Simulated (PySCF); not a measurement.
**Question.** Give a PBE0-D3(BJ)/def2-SVP geometry of `C1C[SiH2]N[SiH2]1`.

**Answer.** 
```xyz
14
C2H9NSi2 angstrom
C      0.2744   -1.0773   -0.7760
C     -0.8773   -1.0292    0.2477
Si    -1.2240    0.7877    0.6543
N      0.3741    1.4302    0.3725
Si     1.4952    0.3062   -0.3522
H      0.7487   -2.0710   -0.8239
H     -0.1087   -0.8658   -1.7896
H     -0.5726   -1.5191    1.1888
H     -1.7720   -1.5655   -0.1077
H     -1.6922    0.9891    2.0630
H     -2.2672    1.3928   -0.2388
H      0.6301    2.3818    0.6096
H      2.1807    0.8665   -1.5605
H      2.5748   -0.1392    0.5901
```

Orientation and origin are arbitrary. Atoms count from 1 in this order. The 5-membered ring C1–C2–Si3–N4–Si5 has internal angles of 98.6° to 114.7°; it is puckered, 0.17 Å rms from its mean plane, widest ring torsion 36°. Si3 (SiH2 silicon) is distorted tetrahedral (angles from 98.7° to 113.1°). N4 (nitrogen bridging silicon atoms) is planar (angles 122.7°, 122.6° and 114.7°, sum 360.0°, 0.00 Å off the plane of its three neighbours).

Bonds between heavy atoms (Å): C1–C2 1.542, C2–Si3 1.894, Si3–N4 1.745, N4–Si5 1.745, C1–Si5 1.893.

Computed with PySCF 2.14.0, PBE0-D3(BJ)/def2-SVP geometry optimisation, gas phase.

Point group: C2 (every atom within 0.08 Å of its image). PBE0-D3(BJ)/def2-SVP frequencies: not computed here. The numbers are those of one conformer (Si5–C1–C2–Si3 36°, C1–C2–Si3–N4 -28°, C2–Si3–N4–Si5 9°, Si3–N4–Si5–C1 10°).

Timing: the PBE0-D3(BJ)/def2-SVP geometry optimisation behind this (14 atoms in its input) took 84 s (wall time) on one thread of Arm Neoverse V1, with a peak memory of 0.5 GiB. The host was shared, so the time is rough.
